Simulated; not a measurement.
The numbers below are computed, except where a source is named.
Species: Lr51+. Configuration: [Kr] 4d10 4f6 (the NIST ground configuration). Code: a radial shooting solver on a logarithmic mesh with Libxc functionals. Model: non-relativistic Kohn-Sham, LB94 model potential, spin-polarised, spherical densities, point nucleus; open shells are filled with parallel spins first (spin-orbit coupling, left out, can overturn this in heavy ions); relativity is left out, which matters for an element this heavy.

Normalised radial functions P(r) = r R(r), r in bohr:

```
   r/bohr * 4s down, o 4p down, + 4d down (the largest magnitude, 2.16, reaches the edge; | marks zero, & curves that meet)
 0.000489                             &*
0.0006217                             &*
0.0007903                             & *
 0.001005                             & *
 0.001277                             &  *
 0.001624                             &  *
 0.002064                             &   *
 0.002624                             &    *
 0.003336                             +o    *
  0.00424                             +o    *
  0.00539                             + o    *
 0.006853                             + o    *
 0.008711                             +   o  *
  0.01107                             |+   o*
  0.01408                             |+  *  o
   0.0179                             |*+      o
  0.02275                         *   |  +       o
  0.02892                     *       |    +      o
  0.03677                  *          |       +  o
  0.04674                  *          |      o   +
  0.05942                       *     o              +
  0.07554                    o        |   *            +
  0.09603             o               |             *+
   0.1221              o              |       +        *
   0.1552                        +o   |       *
   0.1973           +       *         |           o
   0.2508   +*                        |                        o
   0.3188  * +                        |                         o
   0.4053           * +               |                 o
   0.5152                     *+      |       o
    0.655                           & | o
   0.8327                             &
```

4s down: eigenvalue -3661.1 eV, 3 radial nodes at r = 0.0186, 0.0691, 0.174 bohr, <r> = 0.301 bohr, 90 % of the charge inside 0.424 bohr. 4p down: eigenvalue -3508.9 eV, 2 radial nodes at r = 0.0588, 0.166 bohr, <r> = 0.297 bohr, 90 % of the charge inside 0.423 bohr. 4d down: eigenvalue -3229.0 eV, 1 radial node at r = 0.143 bohr, <r> = 0.285 bohr, 90 % of the charge inside 0.415 bohr.

Cost: the run behind this took 0.24 s (wall time) on one thread (processor not recorded).
